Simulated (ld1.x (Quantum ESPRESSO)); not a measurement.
Cm (Z = 96), RRKJ: configuration errors across variants

- Element: curium
- Generator: ld1.x (Quantum ESPRESSO) 7.5
- Type: norm-conserving RRKJ (Kleinman–Bylander form)
- Functional: LDA (PZ)
- Relativity: scalar-relativistic
- Frozen core: [Xe] 4f14 5d10
- Valence charge: 18
- Reference configuration: 5f7 6s2 6p6 6d1 7s1 7p0 (charge +1)
- Partial waves: 6s (bound): rc 2.20 bohr; 6p (bound): rc 2.20 bohr; 5f (bound): rc 1.40 bohr; 6d (bound): rc 3.80 bohr
- Local potential: the d channel
- Core correction: none
- rho0: 0.02

Occupied shells without a wave of their own: 7s. They enter only through the test configuration that unscreens the potential.

All-electron excitation energies from the reference (eV): (1) 5f7 6s2 6p6 6d1 7s2 7p0 -7.386; (2) 5f7 6s2 6p6 6d1 7s0 7p0 13.147; (3) 5f7 6s2 6p6 6d0 7s0 7p0 32.140; (4) 5f7 6s2 6p6 6d1 7s0 7p2 0.229; (5) 5f7 6s2 6p5 6d1 7s2 7p0 23.405; (6) 5f7 6s2 6p6 6d1 7s1 7p1 -3.728; (7) 5f7 6s2 6p6 6d2 7s0 7p0 2.196; (8) 5f7 6s2 6p6 6d1 7s1 7p0 spin -7.451; (9) 5f7 6s2 6p6 6d1 7s2 7p0 spin -14.137.

Spin tests fill each open shell by Hund’s rule, majority spin first.

For the base: The 7s level has no wave, so the channel is fitted at the deeper level alone: the likely source of the large errors.

On the changes marked as counting shells twice: ld1.x takes every shell without a wave as core, so the model core holds the marked electrons as well and exchange and correlation see them twice. This cancels in the reference configuration, but the file is broken for other ones, and its errors say nothing about a proper core correction.

2 further variants failed, have other tests or another functional or relativity, and are left out.

The file “base” misses its own reference levels by 1.2 eV. The file “core correction a·sin(br)/r model core inside 1.56 bohr (7s counted twice)” misses its own reference levels by 1.2 eV. The file “wave 6p (bound): rc 2.20 bohr becomes 6p (bound): rc 3.30 bohr” misses its own reference levels by 1.2 eV. The file “wave 6d (bound): rc 3.80 bohr becomes 6d (bound): rc 4.40 bohr” misses its own reference levels by 1.2 eV. The file “wave 5f (bound): rc 1.40 bohr becomes 5f (bound): rc 1.14 bohr” misses its own reference levels by 1.2 eV.

Errors AE − PS in meV (a dash: test not solved or not reliable):

```tsv
change	(1)	(2)	(3)	(4)	(5)	(6)	(7)	(8)	(9)	bound ghosts
base	+934	-1546	-2032	-1021	+1463	+72	-1146	+7396	+7755	none
core correction a·sin(br)/r model core inside 1.56 bohr (7s counted twice)	+851	-1658	-2385	-1232	+1432	-49	-1154	+5838	+6295	none
wave 6p (bound): rc 2.20 bohr becomes 6p (bound): rc 3.30 bohr	+934	-1546	-2034	-989	+1472	+83	-1146	+7149	+7544	none
wave 6d (bound): rc 3.80 bohr becomes 6d (bound): rc 4.40 bohr	+900	-1486	-1867	-984	+1375	+56	-1099	+7291	+7697	none
wave 5f (bound): rc 1.40 bohr becomes 5f (bound): rc 1.14 bohr	+934	-1547	-2032	-1021	+1458	+72	-1146	+7504	+7842	none
```

Task: Give the same row for: local potential all-electron potential smoothed inside 3.30 bohr (lloc = -2).

Result: -959, +1462, +1912, +682, -1527, -189, +1120, +6855, +5901; bound ghosts: none.

Cost: 6 timed runs behind this needed 3 s of wall time each, on one thread (processor not recorded).
